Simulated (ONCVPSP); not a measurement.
Cutoff test, Po (Z = 84), ONCV

Po, optimised norm-conserving Vanderbilt (ONCV), made with ONCVPSP 4.0.1 (PBEsol, scalar-relativistic). Core [Kr] 4d10 4f14 5s2, reference 5p6 5d10 6s2 6p2 (charge +2). Waves: 6s: rc 1.90 bohr, ncon 3, nbas 6, qcut 2.8 1/bohr, 1 projector; 5p+6p: rc 1.25 bohr, ncon 4, nbas 8, qcut 12.8 1/bohr, 2 projectors; 5d: rc 1.25 bohr, ncon 4, nbas 7, qcut 6.6 1/bohr, 2 projectors, debl 0.5 Ha. Local part: polynomial inside 1.05 bohr (lpopt 5, dvloc0 1 Ha). Core correction: Teter function, fcfact 5, rcfact 1.7.

In the d channel the program set the typed energies aside and used -1.892, 0.250 Ha.

Task: For each optimised wave give the share of its norm inside rc, the residual kinetic energy above qcut (Ha) and the cutoffs (Ha) for errors of 10, 1, 0.1 and 0.01 mHa per electron.

Result:

| wave | norm inside rc | residual KE | 10 mHa | 1 mHa | 0.1 mHa | 0.01 mHa |
| --- | --- | --- | --- | --- | --- | --- |
| 6s | 0.491 | 2.8e-02 | 8.7 | 23.6 | 41.6 | 92.7 |
| 5p | 0.864 | 9.5e-08 | 42.1 | 53.3 | 62.1 | 69.1 |
| 6p | 0.054 | 4.3e-08 | 33.9 | 48.4 | 59.2 | 67.7 |
| 5d | 0.630 | 1.1e-02 | 22.0 | 41.8 | 88.5 | 107.0 |
| d projector 2 | 0.031 | 1.7e-03 | 16.9 | 22.9 | 37.3 | 76.8 |

The occupied waves need 53 Ha and 89 Ha for 1 and 0.1 mHa. Note: ghosts flagged at negative energy: s at -328.5 eV; GHOST(+) flagged for s at 2.53 eV. A true bound ghost makes a file unfit for plane-wave use.

Time and hardware: the ONCVPSP run behind this took 5.4 s of wall time on one thread (processor not recorded).
